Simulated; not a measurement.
Polarisability of the astatine ion At5+, [Hg], at imaginary frequency. Calculated with a radial shooting solver on a logarithmic mesh with Libxc functionals: scalar-relativistic Kohn-Sham, LDA (Slater exchange, VWN5 correlation), spin-unpolarised, spherical densities, finite nucleus; Fermi nuclear charge, rms radius 5.5391 fm. Response by self-consistent Sternheimer equations with the Hartree and adiabatic LDA kernel, the relativistic mass of each level held fixed and spin-orbit coupling left out.

w (hartree),alpha1(iw) (bohr^3),alpha2(iw) (bohr^5)
0.00266,5.629,10.79
0.0143,5.628,10.79
0.0360,5.620,10.79
0.0697,5.594,10.77
0.118,5.528,10.72
0.186,5.388,10.62
0.280,5.122,10.41
0.413,4.672,9.992
0.605,4.020,9.232
0.892,3.229,7.963
1.35,2.409,6.147
2.12,1.627,4.068
3.59,0.9139,2.206
6.94,0.3716,0.8655
17.5,0.09321,0.1778

Static values: alpha1 = 5.630 bohr^3 (0.8342 angstrom^3; uncoupled 10.35), alpha2 = 10.79 bohr^5, alpha3 = 50.76 bohr^7. C6 = 28.10, C8 = 315.1, triple-dipole C9 = 105.5 atomic units. One-pole (London) frequency 4 C6 / (3 alpha1^2) = 1.182 hartree, against 2.553 for minus the highest occupied eigenvalue.

The run behind this took 1.5 s of wall time on one thread (processor not recorded).
